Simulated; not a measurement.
Geometry optimisation, DFT PBE, scalar-relativistic, plane waves, PAW.

Input:

```yaml
crystal:
  lattice:
    - [5.727565, 0.0, 0.0]
    - [0.0, 8.591347, 0.0]
    - [0.0, 0.0, 17.075]
  atoms:
    - { symbol: Al, position: [0.25, 0.1666667, 0.0585652] }
    - { symbol: Al, position: [0.75, 0.1666667, 0.0585652] }
    - { symbol: Al, position: [0.25, 0.5, 0.0585652] }
    - { symbol: Al, position: [0.75, 0.5, 0.0585652] }
    - { symbol: Al, position: [0.25, 0.8333333, 0.0585652] }
    - { symbol: Al, position: [0.75, 0.8333333, 0.0585652] }
    - { symbol: Al, position: [0.0, 0.0, 0.1771596] }
    - { symbol: Al, position: [0.5, 0.0, 0.1771596] }
    - { symbol: Al, position: [0.0, 0.3333333, 0.1771596] }
    - { symbol: Al, position: [0.5, 0.3333333, 0.1771596] }
    - { symbol: Al, position: [0.0, 0.6666667, 0.1771596] }
    - { symbol: Al, position: [0.5, 0.6666667, 0.1771596] }
    - { symbol: Al, position: [0.25, 0.1666667, 0.295754] }
    - { symbol: Al, position: [0.75, 0.1666667, 0.295754] }
    - { symbol: Al, position: [0.25, 0.5, 0.295754] }
    - { symbol: Al, position: [0.75, 0.5, 0.295754] }
    - { symbol: Al, position: [0.25, 0.8333333, 0.295754] }
    - { symbol: Al, position: [0.75, 0.8333333, 0.295754] }
    - { symbol: Al, position: [0.0, 0.0, 0.4143485] }
    - { symbol: Al, position: [0.5, 0.0, 0.4143485] }
    - { symbol: Al, position: [0.0, 0.3333333, 0.4143485] }
    - { symbol: Al, position: [0.5, 0.3333333, 0.4143485] }
    - { symbol: Al, position: [0.0, 0.6666667, 0.4143485] }
    - { symbol: Al, position: [0.5, 0.6666667, 0.4143485] }
    - { symbol: Ni, position: [0.7420971, 0.5086456, 0.5086384], spin: 0.8 }
magnetization:
  spin_polarized: true
basis:
  ecutwfc: 420.0
kpoints:
  mp_grid: { grid: [3, 2, 1] }
hamiltonian:
  xc: pbe
scf:
  occupations: { method: gaussian, width: 0.1 }
  lower_state_search: "off"
relax:
  f_tol: 0.03
  max_steps: 60
  adjacent_minimum: "off"
  constraints: [{ sites: [0, 1, 2, 3, 4, 5] }]
output:
  write_density: true
  write_potential: true
  elf: true
  volumetric_format: npy
```

Run as:

```bash
$ dft run input.yaml --threads 4 --pin off --max-ram 10240MiB --backend cpu --events-out ev --progress --plain --runs-dir out
```

**Question.** Where does it end, and by what steps?

**Answer.** The forces met the threshold. Limits of this set-up: coarse k mesh, thin slab, slab without dipole correction. After 8 steps the energy has fallen by 0.767 eV; Ni25 moved furthest, 1.19 Å. Joined: Al16–Ni25 (3.64 → 2.37 Å).

```tsv
step	energy less start (eV)	largest force component (eV/Å)	accepted
0	0.0000	1.952	yes
1	-0.3819	1.233	yes
2	-0.5462	0.325	yes
3	-0.6063	0.206	yes
4	-0.6825	0.205	yes
5	-0.7428	0.207	yes
6	-0.7614	0.078	yes
7	-0.7665	0.036	yes
8	-0.7672	0.022	yes
```

```xyz
25
Lattice="5.7276 0.0000 0.0000 0.0000 8.5913 0.0000 0.0000 0.0000 17.0750" Properties=species:S:1:pos:R:3
Al 1.432 1.432 1.000
Al 4.296 1.432 1.000
Al 1.432 4.296 1.000
Al 4.296 4.296 1.000
Al 1.432 7.159 1.000
Al 4.296 7.159 1.000
Al 0.007 0.000 2.952
Al 2.856 0.000 2.952
Al -0.005 2.885 3.005
Al 2.868 2.885 3.005
Al -0.005 5.706 3.005
Al 2.868 5.706 3.005
Al 1.431 1.419 4.997
Al 4.295 1.418 5.011
Al 1.431 4.295 5.105
Al 4.295 4.295 5.129
Al 1.431 7.172 4.997
Al 4.295 7.173 5.012
Al -0.003 0.000 6.984
Al 2.866 0.000 6.984
Al 0.097 2.657 7.107
Al 2.765 2.657 7.107
Al 0.097 5.934 7.107
Al 2.765 5.933 7.107
Ni 4.295 4.295 7.497
```

Run time: 2.4 min on 4 threads of Intel(R) Xeon(R) Platinum 8259CL CPU @ 2.50GHz (Skylake/Cascade Lake), on a shared host, peak memory 1.8 GiB.
